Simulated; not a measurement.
Input (PBE0/def2-TZVP):

Input:
```yaml
crystal:
  periodic: [false, false, false]
  atoms:
    - {symbol: W, position_ang: [-0.00023426, 0.00014543, -0.00022207]}
    - {symbol: O, position_ang: [1.33006556, 0.25058317, -1.23724597]}
    - {symbol: H, position_ang: [2.02477416, 0.37992153, -1.87988999]}
    - {symbol: O, position_ang: [-1.32864565, -0.25146470, 1.23859200]}
    - {symbol: H, position_ang: [-2.01879838, -0.38363149, 1.88555486]}
basis:
  gaussian:
    orbitals: def2-TZVP
hamiltonian:
  xc: {name: PBE0}
magnetization: {spin_polarized: true, initial_magnetization: 2}
```

Output:

```
Functional definition: PBE0
integrals: 0.03 GiB planned
790 factors; their error is unknown
mean field: 0.42 GiB planned
mean field evaluation 1: about -5941.7878 eV, gradient 5.0e1 eV
mean field evaluation 2: about -5912.2785 eV, gradient 1.0e2 eV
mean field evaluation 4: about -5949.4191 eV, gradient 4.0e0 eV
mean field evaluation 8: about -5949.4992 eV, gradient 3.9e-2 eV
mean field evaluation 16: about -5949.5201 eV, gradient 1.1e-4 eV
mean field -5949.52005879 eV, -218.6408294309 hartree, gradient 3.9e-5 eV, S^2 2.017412; 3 other end points of the search recorded, 0 dependent functions left out
reference -5949.52009018 eV, -218.6408305846 hartree; 17, 15 occupied and 97, 99 virtual orbitals, 790 factors
Total energy: -5949.52009018 eV, -218.6408305846 hartree
```

The spin state was set by rule; other spins were not relaxed.
